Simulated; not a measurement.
C₃H₅BrSi, SMILES `[SiH3]C#CCBr`, relaxed with RKS PBE-D4/def2-SVP in the Gaussian-basis code of the program from a rough embedded geometry. The force threshold is 0.03 eV/Å; the program also tests the step.

The species carries charge 0 and has multiplicity 1.

Start:

```xyz
10

Si    1.810    0.730    1.252
C     0.377    0.087    0.241
C    -0.543   -0.319   -0.389
C    -1.725   -0.943   -1.155
Br   -2.868    0.558   -1.710
H     2.575    1.744    0.374
H     1.299    1.474    2.422
H     2.677   -0.330    1.648
H    -1.330   -1.414   -2.105
H    -2.272   -1.586   -0.578
```

```
step  energy (eV)  largest force (eV/Å)  largest move (Å)
   1  -81082.0811                 5.419             0.000
   2  -81082.5413                 1.709             0.098
   3  -81082.5922                 0.181             0.033
   4  -81082.5936                 0.053             0.007
   5  -81082.5936                 0.095             0.006
   6  -81082.5941                 0.004             0.007
```

End:

```xyz
10

Si    1.798    0.763    1.221
C     0.389    0.092    0.254
C    -0.559   -0.353   -0.395
C    -1.664   -0.884   -1.153
Br   -2.920    0.531   -1.759
H     2.578    1.731    0.378
H     1.285    1.467    2.444
H     2.698   -0.365    1.640
H    -1.327   -1.395   -2.075
H    -2.277   -1.586   -0.555
```

Run time 8.5 s (4 threads of an Arm Neoverse V1 on a shared host); peak host memory 0.17 GiB.
